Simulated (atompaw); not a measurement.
# manganese: PAW (atompaw) pseudisation with PBE, scalar-relativistic reference atom.

Input for atompaw 4.2.0.5:

```
Mn 25
GGA-PBE scalarrelativistic loggrid 1500 logderivrange -3 5 201
4 4 3 0 0 0
4 0 1
4 1 0
3 2 5
0 0 0
c
c
c
v
c
c
v
v
2
2.70 2.35 2.20 2.35
y
0.95
n
y
-0.2
n
y
-0.7
n
custom rrkj gramschmidtortho sinc
bessel
2.70
2.70
2.70
2.70
2.05
2.05
PWSCFOUT
UPFDX 0.0125d0 UPFXMIN -7.d0 UPFZMESH 25.d0
END
```

Command:

```bash
atompaw < Mn.input > Mn.log
```

Output (summary file):

```
Completed calculations for Mn (AE)

 Exchange-correlation type: GGA, Perdew-Burke-Ernzerhof

 Radial integration grid is logarithmic
 r0 =   3.3078265E-04 h =   8.2695663E-03   n =      1500 rmax =   8.0000000E+01

 Scalar relativistic calculation

 AEatom converged in  30 iterations
   nz     =  25.00
   delta  =       2.606259758557E-17

 All Electron Orbital energies:
  n  l      occupancy      energy
  1  0      2.0000000E+00 -4.7317295E+02
  2  0      2.0000000E+00 -5.5275395E+01
  3  0      2.0000000E+00 -6.9164757E+00
  4  0      1.0000000E+00 -8.7301373E-01
  2  1      6.0000000E+00 -4.6915361E+01
  3  1      6.0000000E+00 -4.6179317E+00
  4  1      0.0000000E+00 -5.2869139E-01
  3  2      5.0000000E+00 -1.0957182E+00

 Total energy
   Total                    :    -2315.97297917545848

 ---
 Completed calculations for Mn (SC)

 Exchange-correlation type: GGA, Perdew-Burke-Ernzerhof

 Radial integration grid is logarithmic
 r0 =   3.3078265E-04 h =   8.2695663E-03   n =      1500 rmax =   8.0000000E+01

 Scalar relativistic calculation

 SCatom converged in   1 iterations
   nz     =  25.00
   delta  =       2.806339657180E-19

 Valence Electron Orbital energies:
  n  l      occupancy      energy
   4  0      1.0000000E+00 -8.7301373E-01
   4  1      0.0000000E+00 -5.2869139E-01
   3  2      5.0000000E+00 -1.0957182E+00

 Total energy
   Total                    :    -2315.97297917519882
   Valence                  :     -123.07925343502079

 PAW parameters:
       lmax =            2
         rc =    2.7173481211471096
        irc =         1091
   rc_shape =    2.3609296202587382
    rc_vloc =    2.2097719846193598
    rc_core =    2.3609296202587382
   Vloc: truncated form - Vps(r)=A.sin(qr)/r for r<rc
   Projector type: RRKJ pseudization + Gram-Schmidt ortho.
   Sinc^2 compensation charge shape zeroed at   2.3609E+00

 Number of basis functions     6
 No.   n  nodes  l      Energy         Cp coeff         Occ
  1    4    3    0   -0.8730137E+00  0.1000000E+01  0.1000000E+01
  2  999    4    0    0.9500000E+00  0.8344243E-01  0.0000000E+00
  3    4    2    1   -0.5286914E+00  0.1000000E+01  0.0000000E+00
  4  999    3    1   -0.2000000E+00  0.4193537E-02  0.0000000E+00
  5    3    0    2   -0.1095718E+01  0.1000000E+01  0.5000000E+01
  6  999    1    2   -0.7000000E+00  0.4790450E-01  0.0000000E+00

 Eigenvalues of overlap operator (in the basis of projectors):
    1        1.59307561E-02
    2        1.04679957E+00
    3        1.08457846E+00
    4        1.29938290E+00
    5        3.44289761E+00
    6        1.68759106E+01

 Orbital leakage outside PAW augmentation regions
   orb  is_core?  %out_of_sphere
   1 0    T           0.00
   2 0    T           0.00
   3 0    T           0.01
   4 0    F          48.43
   2 1    T           0.00
   3 1    T           0.07
   4 1    F          71.17
   3 2    F           3.44

 Summary of PAW energies
   Total valence energy     :   -123.07925585828457
   Smooth energy            :     12.17946788709204
   One center               :   -135.25872374537661
   Smooth kinetic           :      9.37460487860983
   Vloc energy              :      1.60612297326708
   Smooth exch-corr         :     -2.33622628880593
   One-center xc            :   -101.14878994587635
```

The run took about 4 s on one core of a shared server CPU.
